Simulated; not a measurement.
Program: an electronic-structure code.

input.yaml

```yaml
crystal:
  lattice:
    - [7.53, 0.0, 0.0]
    - [-3.765, 6.521171, 0.0]
    - [0.0, 0.0, 12.0]
  atoms:
    - { symbol: B, position: [-0.00512871, -0.00353292, 0.05960781] }
    - { symbol: "N", position: [0.21710404, 0.10759047, 0.05952569] }
    - { symbol: B, position: [-0.00511858, 0.3298069, 0.05964534] }
    - { symbol: "N", position: [0.2171038, 0.44091785, 0.05961462] }
    - { symbol: B, position: [-0.0051237, 0.66313982, 0.05958635] }
    - { symbol: "N", position: [0.21710254, 0.77424586, 0.05941052] }
    - { symbol: B, position: [0.32815278, -0.00355593, 0.05943648] }
    - { symbol: "N", position: [0.55041462, 0.10757445, 0.05972721] }
    - { symbol: B, position: [0.32822106, 0.32982397, 0.05962378] }
    - { symbol: "N", position: [0.55044147, 0.44092448, 0.05960204] }
    - { symbol: B, position: [0.32821554, 0.66313162, 0.05960309] }
    - { symbol: "N", position: [0.55043973, 0.77425349, 0.05962231] }
    - { symbol: B, position: [0.6615692, -0.00354639, 0.05973744] }
    - { symbol: "N", position: [0.88377258, 0.10758714, 0.05966534] }
    - { symbol: B, position: [0.66156619, 0.32985406, 0.05972665] }
    - { symbol: "N", position: [0.88376913, 0.44091819, 0.05967052] }
    - { symbol: B, position: [0.661563, 0.66314945, 0.05958808] }
    - { symbol: "N", position: [0.88377626, 0.77425552, 0.05962281] }
    - { symbol: Ge, position: [0.46495327, 0.05966944, 0.40547814] }
    - { symbol: H, position: [0.63036974, 0.01136113, 0.36643242] }
    - { symbol: H, position: [0.51474396, 0.27115624, 0.36160962] }
    - { symbol: H, position: [0.25554615, -0.10393804, 0.36025903] }
    - { symbol: H, position: [0.45853572, 0.0594394, 0.5333316] }
basis:
  ecutwfc: 420.0
kpoints:
  mp_grid: { grid: [2, 2, 1] }
hamiltonian:
  xc: pbe
  pseudopotentials: { kind: paw, paw: { folder: soft_1 } }
scf:
  occupations: { method: gaussian, width: 0.05 }
  lower_state_search: "off"
  max_iter: 97
neb:
  images: 7
  f_tol: 0.05
  initial_path: idpp
  max_iterations: 8
  final_atoms:
    - { symbol: B, position: [0.01404724, 0.01936412, 0.07299018] }
    - { symbol: "N", position: [0.23204741, 0.12986211, 0.08188587] }
    - { symbol: B, position: [0.01105831, 0.35085063, 0.05861215] }
    - { symbol: "N", position: [0.23380364, 0.46174908, 0.06140522] }
    - { symbol: B, position: [0.01250918, 0.68352437, 0.06907789] }
    - { symbol: "N", position: [0.23218058, 0.79263031, 0.07758819] }
    - { symbol: B, position: [0.34464547, 0.01730558, 0.11665051] }
    - { symbol: "N", position: [0.56930129, 0.12973378, 0.07759882] }
    - { symbol: B, position: [0.34254265, 0.34786078, 0.07292452] }
    - { symbol: "N", position: [0.56720303, 0.46187568, 0.07649166] }
    - { symbol: B, position: [0.33432428, 0.67968247, 0.07497637] }
    - { symbol: "N", position: [0.56625656, 0.79561452, 0.10417032] }
    - { symbol: B, position: [0.68223579, 0.02758039, 0.07504484] }
    - { symbol: "N", position: [0.90016669, 0.12810779, 0.0614842] }
    - { symbol: B, position: [0.67839567, 0.34940846, 0.06905563] }
    - { symbol: "N", position: [0.90018675, 0.46173544, 0.0596217] }
    - { symbol: B, position: [0.68231609, 0.67958086, 0.08317627] }
    - { symbol: "N", position: [0.90003021, 0.79470068, 0.07655912] }
    - { symbol: Ge, position: [0.36020648, 0.00203375, 0.29773412] }
    - { symbol: H, position: [0.55663509, -0.19506806, 0.19110626] }
    - { symbol: H, position: [0.48717467, 0.20508231, 0.36377946] }
    - { symbol: H, position: [0.15735674, -0.1231048, 0.36421444] }
    - { symbol: H, position: [0.47822543, -0.11758159, 0.3262672] }
  order_check: true
  spring: -5.0
```

Run as:

```bash
$ dft run input.yaml --threads 1 --pin off --max-ram 3072MiB --backend cpu --events-out ev --progress --plain --runs-dir out
```

Problem. What does the program answer?

Solution. The input was rejected before any iteration.

```
Error: invalid value for `neb.spring`: must be finite and > 0; got -5 eV/Å²
```

Cost: the PBE path search behind this (23 atoms in its input) lasted 0.02 s of wall time on one thread of Arm Neoverse V2. The host was shared, so the time is rough. The program was a development build.
